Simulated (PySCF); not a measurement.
Simulated 1H ENDOR lines of a doublet radical (isotropic, first order, 346.4 mT).

Class means under 0.5 MHz are left out. Line positions in MHz: 6.16, 8.44, 14.28, 17.72, 18.56, 35.66, 37.94, 43.77, 47.22, 48.06.

Question: What is the proton Larmor frequency at this field?

Answer: νH = 5.58569 × 7.62259 MHz/T × 0.3464 T = 14.75 MHz.

Question: Which couplings do the lines give?

Answer: For S = 1/2 in fast tumbling each set of equivalent nuclei gives two lines, ν± = |νn ± a/2| to first order, with νn = g_N μN B/h and μN/h = 7.62259 MHz/T. A pair with |a| < 2νn is centred on νn and split by |a|; one with |a| > 2νn is centred on |a|/2 and split by 2νn.

```json
{"lower line": "18.56", "upper line": "48.06", "centred on": "|a|/2", "|a| (MHz)": "66.62"}
{"lower line": "17.72", "upper line": "47.22", "centred on": "|a|/2", "|a| (MHz)": "64.94"}
{"lower line": "14.28", "upper line": "43.77", "centred on": "|a|/2", "|a| (MHz)": "58.05"}
{"lower line": "8.44", "upper line": "37.94", "centred on": "|a|/2", "|a| (MHz)": "46.38"}
{"lower line": "6.16", "upper line": "35.66", "centred on": "|a|/2", "|a| (MHz)": "41.82"}
```

C7H11 (doublet state).
Numbering: `[CH3:1][C:2]1=[CH:3][CH:4][CH2:5][C@@H:6]1[CH3:7]` (hydrogens: H8, H9, H10 on C1; H11 on C3; H12 on C4; H13, H14 on C5; H15 on C6; H16, H17, H18 on C7)

Structure used (GFN2-xTB), in Å, numbered top down from 1:
```xyz
18
C7H11 angstrom
C      2.1321   -0.1873   -0.2841
C      0.6887   -0.4898   -0.1313
C      0.0010   -1.5718   -0.6443
C     -1.3304   -1.5269   -0.3097
C     -1.6191   -0.3108    0.5064
C     -0.2556    0.4037    0.6265
C     -0.2894    1.8280    0.0634
H      2.5566    0.1586    0.6594
H      2.2895    0.6058   -1.0205
H      2.6765   -1.0684   -0.6168
H      0.4558   -2.3526   -1.2310
H     -2.0838   -2.2423   -0.5813
H     -2.0298   -0.5754    1.4854
H     -2.3598    0.3285    0.0161
H      0.0561    0.4684    1.6771
H     -0.5600    1.8075   -0.9900
H     -1.0212    2.4286    0.5996
H      0.6841    2.3024    0.1635
```

Question: This is the radical. Which protons give which coupling, and how does each split the EPR lines?

Answer: 66.6 MHz (computed sign +): H13, 2 bonds from C4, a 1:1 doublet of 2.377 mT; 64.9 MHz (computed sign +): H14, 2 bonds from C4, a 1:1 doublet of 2.317 mT; 58.1 MHz (computed sign +): H15, 2 bonds from C2, a 1:1 doublet of 2.071 mT; 46.4 MHz (computed sign +): H8/H9/H10, 2 bonds from C2, a 1:3:3:1 quartet of 1.655 mT; 41.8 MHz (computed sign −): H12, 1 bond from C4, a 1:1 doublet of 1.492 mT. To first order the positions of ENDOR lines don't depend on how many nuclei share a coupling. Main spin sites, with 60 % or more of the largest population: C2, C4; positions count bonds from the nearest.

Computed with PySCF, UKS B3LYP, pcH-1 on C H, non-relativistic, mean-field spin-orbit, GIAO. Geometry: GFN2-xTB; no solvent, vibrations or thermal averaging. Couplings are sensitive to structure, and on GFN2-xTB geometries they can be far from those on DFT ones. The SCF solution wasn't tested for stability. ⟨S²⟩ is 0.774 where a pure state has 0.75.

Couplings of abundant isotopes left out: H11 (10.3 MHz) and H16/H17/H18 (-0.9 MHz).

Means are taken over nuclei equivalent by connectivity, which assumes that they swap fast. The three 1H nuclei of mean +46.4 MHz run from 9.5 to 86.2 MHz in the frozen geometry.

Time: 68 s of wall time (with the writing of density and orbital grids); peak memory 1.0 GiB. Hardware: one thread, Arm Neoverse V2 (aarch64) (shared host).
